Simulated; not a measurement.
All-electron atom: Lr0.5+ in [Rn] 5f14 7p(up 0.5, down 0.5) 7s(up 0.75, down 0.75) (fractional occupations, a model configuration).

All-electron calculation, scalar-relativistic Kohn-Sham, PBE, spin-polarised, spherical densities, finite nucleus; Fermi nuclear charge, rms radius 5.95 fm (estimated from 0.836 A^(1/3) + 0.57 fm). Program: a radial shooting solver on a logarithmic mesh with Libxc functionals.

Energy parts (eV):
| part | energy |
|---|---|
| total | -1020204.75 |
| kinetic | 1268163.36 |
| electron-nucleus | -2645207.64 |
| Hartree | 372671.63 |
| exchange-correlation | -15832.09 |

Orbitals (lengths in bohr, moments of r in powers of bohr; r(max) is where P^2 peaks):
orbital,occ.,eigenvalue (eV),<1/r>,<r^4>,r(max)
1s,2,-153753.9,153.0,1.044e-07,0.006493
2s,2,-30089.79,36.15,0.00001344,0.04015
2p,6,-23836.04,27.99,0.00001403,0.03566
3s,2,-7865.209,13.14,0.0004733,0.1147
3p,6,-6171.910,10.90,0.0006258,0.1206
3d,10,-4953.589,9.952,0.0004930,0.09921
4s,2,-2134.106,5.761,0.009060,0.2543
4p,6,-1583.776,4.888,0.01350,0.2777
4d,10,-1119.368,4.402,0.01650,0.2801
4f,14,-658.9086,4.060,0.01619,0.2385
5s,2,-503.5660,2.685,0.1430,0.5143
5p,6,-325.5022,2.259,0.2481,0.5788
5d,10,-164.1903,1.903,0.4691,0.6429
6s,2,-76.7773,1.137,3.403,1.071
6p,6,-35.8735,0.8619,9.802,1.315
5f,14,-17.8781,1.348,3.019,0.7624
7s,1.5,-9.4414,0.3870,210.7,2.784
7p,1,-4.2541,0.2624,966.2,4.016

The highest occupied level is 7p at -4.254 eV. The density falls to 0.001 e/bohr^3 at r = 5.11 bohr.

The calculation behind this needed 0.36 s (wall time) on one thread (processor not recorded).
